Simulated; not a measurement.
# Competing steps

Reactants: CH₅BClN ([CH3][B]([NH2])[Cl]) (brackets give SMILES or just the links). Saddle points were found for several chosen steps; others may exist. Gas-phase electronic energies, without zero-point energy, by CCSD(T) at an estimated basis limit (MP2 extrapolated from triple and quadruple zeta, plus CCSD(T) − MP2 in triple zeta); the program, def2-TZVPP and QZVPP, frozen cores, on PBE0-D4/def2-TZVP structures. Extrapolation: Hartree–Fock as exp(−7.88 √X), correlation as X^−2.97. No counterpoise correction.

Task: Rank the steps by the energy of their saddle points, lowest first, and give each saddle's height above the lowest. (To be estimated.)
A. 1,2-elimination, to CH₂BCl ([CH2][B][Cl]) + NH₃, still joined by a dative B–N bond (breaks or loosens B–N, C–H; forms H–N)
B. 1,2-elimination, to BNHCl ([NH][B][Cl]) + CH₄ (breaks or loosens B–C, H–N; forms C–H)

Result: Computed: A (0.00 kcal/mol), B (3.89 kcal/mol). Heights count from the lowest.

The lowest of these saddles lies at 80.84 kcal/mol relative to the reactant.

Task: Does the lowest of these saddles lead to the lowest end structure (the products still in contact)? (Judge from chemistry; the calculation decides.)

Result: Computed: No: the step over a higher saddle ends lower. Relative to the reactant, the ends lie at 49.51 (CH₂BCl ([CH2][B][Cl]) + NH₃); 41.63 (BNHCl ([NH][B][Cl]) + CH₄) kcal/mol.

T1 diagnostic: at most 0.013.

For scale, one of the runs: CCSD(T)/def2-TZVPP, 205 basis functions, launched by `dft run in.yaml --threads 4 --pin off --events-out ev --progress --plain --max-ram 9574MiB`. The run took 40 s on 4 CPU threads of an Arm Neoverse V1 (shared host), with 2.7 GiB of host memory at its peak.
